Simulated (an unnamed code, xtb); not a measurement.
Breaking the C4–H6 bond in C2H7B (SMILES BCC) (multiplicity 1 held, fragments rigid). Energies count from the point at 1.097 Å.
Geometry at that point (charge 0, multiplicity 1):
```xyz
10

B     -0.74512     1.00969     0.73932
H     -1.05554     1.26985     1.86306
H     -1.14246     1.71787    -0.13812
C      0.20448    -0.18372     0.45382
C      0.38209    -0.63740    -0.99729
H     -0.03169    -1.02979     1.11034
H      1.16987     0.17618     0.85720
H      0.67431     0.19820    -1.63621
H     -0.55096    -1.03918    -1.39764
H      1.14267    -1.41485    -1.09440
```

Restricted levels (R-, RO-) in cc, def2 and unpolarised 6-31G sets keep to the state of the molecule at rest. U- levels take the lowest unrestricted solution at each point, which mixes spins at long bonds. Levels need not reach the same state.

Frozen-core correlation.

Codes used: unnamed code (Gaussian orbitals); xtb for the GFN methods. Values without a source in brackets are computed. The GFN methods have no spin term and hold the electronic entropy of 300 K.

Task: One of these levels gives 351.1 kJ/mol for the energy at R = 3.509 Å. Which?
A) R-CCSD(T)/cc-pVDZ
B) R-MP2/cc-pVDZ
C) U-HF/cc-pVDZ
D) GFN2-xTB

Result: C, U-HF/cc-pVDZ. The others give 501.8 (GFN2-xTB), 592.7 (R-MP2/cc-pVDZ), 381.7 (R-CCSD(T)/cc-pVDZ). At this length restricted CCSD(T) has broken down: its triples correction overshoots and pulls the energy below that of U-CCSD(T), so its value reflects a failure of the method and is not the bond's true energy.

Doubts at one or more of the structures used: a spin-contaminated determinant (U-HF/cc-pVDZ); a restricted determinant that unrestricted orbitals would lower (R-MP2/cc-pVDZ, R-CCSD(T)/cc-pVDZ); other coupled-cluster roots lie near (R-CCSD(T)/cc-pVDZ); T1 above 0.05 (R-CCSD(T)/cc-pVDZ).

The unnamed code is a quantum-chemistry and plane-wave program.
